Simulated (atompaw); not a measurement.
## PBE PAW (atompaw) dataset for magnesium (Mg), non-relativistic all-electron reference.

Mg (Z = 12), PAW, made with atompaw 4.2.0.5 (PBE, non-relativistic). Core [Ne], reference 3s1.5 3p0.5. Waves: 3s (bound): rc 2.90 bohr; 3s channel at 4.15 Ry: rc 3.00 bohr; 3p (bound): rc 3.00 bohr; 3p channel at 1.35 Ry: rc 3.00 bohr; 3d channel at 0.05 Ry: rc 3.00 bohr. Local part: troulliermartins scheme with l = 3 at 1 Ry, radius 2.35 bohr. Core correction: smooth core density matched at 2.15 bohr. Augmentation charge: sinc compensation charge, radius 3.00 bohr; PAW radius 3.00 bohr; waves and projectors: custom polynom gramschmidtortho.

Does this generation succeed?

No. atompaw 4.2.0.5 stopped with "atompaw: The overlap operator has at least one negative eigenvalue!": the overlap operator built from these waves and projectors is not positive definite.

Timing: the atompaw run behind this lasted 0.16 s of wall time on one thread (processor not recorded).
